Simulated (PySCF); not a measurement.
Someone meant to run PySCF with M062X/6-31G*, TDA on H5OSi2, charge +1, singlet, geometry from GFN2-xTB (a state made from the parent by changing its charge).

Input for PySCF:
```python
from pyscf import gto, scf, dft, tdscf

mol = gto.M(
    atom='''
Si    1.597678   -0.386056    0.260282
O     0.112438   -0.027969    0.013709
Si   -1.586412    0.383590   -0.257156
H     2.040172   -1.680792   -0.216181
H     2.398993    0.608740    0.944059
H    -1.453845    1.777831   -0.653348
H    -1.930805   -0.568374   -1.302737
H    -2.111738    0.120880    1.074765
''',
    basis='6-31g*',
    charge=1,
    spin=0,
    verbose=4,
)

mf = dft.RKS(mol)
mf.xc = 'm062x'
mf.kernel()
td = mf.TDA()
td.nstate = 5
td.kernel()
td.analyze()
```

Output, abridged:

```
PySCF version 2.14.0

[INPUT] verbose = 4
[INPUT] num. atoms = 8
[INPUT] num. electrons = 40
[INPUT] charge = 1
[INPUT] spin (= nelec alpha-beta = 2S) = 0
[INPUT] symmetry False subgroup None
[INPUT] Mole.unit = angstrom
[INPUT] Symbol           X                Y                Z      unit          X                Y                Z       unit  Magmom
[...]
nuclear repulsion = 147.875747114797
number of shells = 32
number of NR pGTOs = 149
number of NR cGTOs = 60
basis = 6-31g*
ecp = {}

******** <class 'pyscf.dft.rks.RKS'> ********
method = RKS
initial guess = minao
damping factor = 0
level_shift factor = 0
DIIS = <class 'pyscf.scf.diis.CDIIS'>
diis_start_cycle = 1
diis_space = 8
diis_damp = 0
SCF conv_tol = 1e-09
SCF conv_tol_grad = None
SCF max_cycles = 50
direct_scf = True
direct_scf_tol = 1e-13
XC library pyscf.dft.libxc version 7.1.2
    S. Lehtola, C. Steigemann, M. J. T. Oliveira, and M. A. L. Marques,  SoftwareX 7, 1–5 (2018)
XC functionals = m062x
    Y. Zhao and D. G. Truhlar,  Theor. Chem. Acc. 120, 215 (2008)
    Y. Zhao and D. G. Truhlar,  Theor. Chem. Acc. 120, 215 (2008)
radial grids:
    Treutler-Ahlrichs [JCP 102, 346 (1995); DOI:10.1063/1.469408] (M4) radial grids

becke partition: Becke, JCP 88, 2547 (1988); DOI:10.1063/1.454033
pruning grids: <function nwchem_prune>
grids dens level: 3
symmetrized grids: False
atomic radii adjust function: <function treutler_atomic_radii_adjust>
small_rho_cutoff = 0
Set gradient conv threshold to 3.16228e-05
Initial guess from minao.
tot grids = 101488
init E= -657.116993144758
[...]
cycle= 1 E= -656.745901592801  delta_E= 0.371  |g|= 0.617  |ddm|= 2.37
[...]
cycle= 2 E= -656.684114898585  delta_E= 0.0618  |g|= 0.89  |ddm|= 1.09
[...]
cycle= 3 E= -656.836181008948  delta_E= -0.152  |g|= 0.0617  |ddm|= 0.601
[...]
cycle= 4 E= -656.837151426711  delta_E= -0.00097  |g|= 0.00814  |ddm|= 0.0785
[...]
cycle= 5 E= -656.83717614657  delta_E= -2.47e-05  |g|= 0.000702  |ddm|= 0.014
[...]
cycle= 6 E= -656.837176394746  delta_E= -2.48e-07  |g|= 0.000204  |ddm|= 0.00138
[...]
cycle= 7 E= -656.837176409903  delta_E= -1.52e-08  |g|= 5.41e-05  |ddm|= 0.00034
[...]
cycle= 8 E= -656.837176411322  delta_E= -1.42e-09  |g|= 1.18e-05  |ddm|= 8.63e-05
[...]
cycle= 9 E= -656.837176411395  delta_E= -7.37e-11  |g|= 2.82e-06  |ddm|= 2.12e-05
[...]
Extra cycle  E= -656.837176411397  delta_E= -1.93e-12  |g|= 2.17e-06  |ddm|= 5.58e-06
converged SCF energy = -656.837176411397
<class 'pyscf.tdscf.rks.TDA'> does not have attributes  nstate

******** <class 'pyscf.tdscf.rks.TDA'> for <class 'pyscf.dft.rks.RKS'> ********
nstates = 3 singlet
deg_eia_thresh = 1.000e-03
wfnsym = None
conv_tol = 1e-05
eigh lindep = 1e-12
eigh level_shift = 0
eigh max_cycle = 100

Excitation energies (eV)
[5.19897838 6.44112266 6.92345382]

** Singlet excitation energies and oscillator strengths **
Excited State   1:      5.19898 eV    238.48 nm  f=0.0004
      18 -> 21        0.37019
      20 -> 21       -0.59469
Excited State   2:      6.44112 eV    192.49 nm  f=0.1097
      19 -> 21        0.70033
Excited State   3:      6.92345 eV    179.08 nm  f=0.0012
      15 -> 21       -0.16019
      18 -> 21        0.59218
      20 -> 21        0.34898

** Transition electric dipole moments (AU) **
state          X           Y           Z        Dip. S.      Osc.
  1         0.0150      0.0554     -0.0088      0.0034      0.0004
  2        -0.8069      0.2078     -0.0250      0.6949      0.1097
  3        -0.0212     -0.0799      0.0136      0.0070      0.0012

** Transition velocity dipole moments (imaginary part, AU) **
state          X           Y           Z        Dip. S.      Osc.
  1         0.0019      0.0071     -0.0011      0.0001      0.0002
  2        -0.1040      0.0271     -0.0003      0.0115      0.0325
  3        -0.0035     -0.0132      0.0025      0.0002      0.0005

** Transition magnetic dipole moments (imaginary part, AU) **
state          X           Y           Z
  1         0.7573     -0.1785      0.1461
  2        -0.0109     -0.0445      0.0035
  3         0.8494     -0.2117      0.1114
```

Problem. Find the mistake and give the fix.

Solution. td.nstate is no attribute, so the default of three states ran. The run ends without an error and gives excitation energies of 5.20, 6.44, 6.92 eV, where the correct input gives 5.20, 6.44, 6.92, 7.74, 7.99 eV. Mend: td.nstates.
```diff
 td = mf.TDA()
-td.nstate = 5
+td.nstates = 5
 td.kernel()
```
